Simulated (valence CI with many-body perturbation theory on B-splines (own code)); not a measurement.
Results of a calculation; reference values are marked as such.
Level structure of Fl⁶⁴⁺

Level of theory: configuration interaction combined with many-body perturbation theory (CI+MBPT): four valence electrons over a frozen Dirac-Fock core [Kr] 4d10, radial functions for each j: 7 s, 7 p, 7 d, 7 f, 4 g, 2 h, with the one-electron correlation potential Σ1 (screened to all orders), the two-electron term Σ2, the three-electron term Σ3, Breit, model QED; selected single and double excitations, second order for the rest, scaled by the run's own slope (own B-spline code, finite nucleus).

No measured spectrum was set against this ion. As an estimate, large intervals hold to a few tenths of a per cent, small ones and those within an open d or f shell to about a per cent. The list stops below the first excitations out of the core. The start configuration was taken from a lighter ion of the sequence.

Levels 91 to 107 of 107, with energies above the lowest level, (4f5/2^4) J=4. "Leading %" is the weight of the configuration and term that name the level; weights of strongly mixed levels are sums over their largest components and can fall short. In the jj column 3d3/2^4 stands for four electrons in 3d with j = 3/2.

```
No.  Configuration  Term  J  E (eV)  Leading %      g             Leading jj
 91            4f4    1F  3  169.54         49  1.030   4f5/2 4f7/2^3 (98 %)
 92            4f4    3G  5  169.83         43  1.063   4f5/2 4f7/2^3 (97 %)
 93            4f4    1G  4  179.50         53  1.056   4f5/2 4f7/2^3 (89 %)
 94            4f4    3F  3  180.82         66  1.074  4f5/2 4f7/2^3 (100 %)
 95            4f4    1I  6  181.12         59  1.024   4f5/2 4f7/2^3 (98 %)
 96            4f4    3H  5  183.80         51  1.015   4f5/2 4f7/2^3 (97 %)
 97            4f4    3P  1  185.55         81  1.325   4f5/2 4f7/2^3 (99 %)
 98            4f4    1S  0  187.00         74          4f5/2 4f7/2^3 (71 %)
 99            4f4    1D  2  188.09         58  1.108   4f5/2 4f7/2^3 (80 %)
100            4f4    3K  8  192.41         48  1.109         4f7/2^4 (98 %)
101            4f4    3G  5  201.76         38  1.103         4f7/2^4 (96 %)
102            4f4    1D  2  202.11         27  1.110         4f7/2^4 (97 %)
103            4f4    3H  6  210.91         49  1.111         4f7/2^4 (96 %)
104            4f4    3F  4  212.31         41  1.130         4f7/2^4 (97 %)
105            4f4    3F  4  213.66         30  1.075         4f7/2^4 (93 %)
106            4f4    1D  2  223.13         33  1.088         4f7/2^4 (92 %)
107            4f4    3P  0  240.80         54                4f7/2^4 (91 %)
```

Where two levels of one J and parity lie close, their mixing, g and order are uncertain.

Run time: the calculation behind this took 85 s of wall time on one thread of Intel Xeon at 2.3 GHz. The host was shared with other jobs.
